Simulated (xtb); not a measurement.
CF$_{3}$O$_{2}$S, doublet, from a rough starting geometry.

Here is a job for xtb.
```
$ xtb mol.xyz --gfn 2 --uhf 1 --opt vtight --json

# file mol.xyz
7

O      1.56796060    -1.38207688     0.33072382
S      1.24961346    -0.18321143    -0.39325220
O      1.84033890     1.05661850     0.09315045
C     -0.81460891     0.02171852    -0.06204074
F     -1.14909763    -0.37874809     1.15753862
F     -1.10200002     1.37600497    -0.18558915
F     -1.51143404    -0.60379079    -1.02718243
```

Task: What does this run give for the total energy at the end of the optimisation, dipole moment?

Result: 
| Item | Value |
|---|---|
| total energy at the end of the optimisation | -27.639573 Ha |
| dipole moment | 2.48 D |
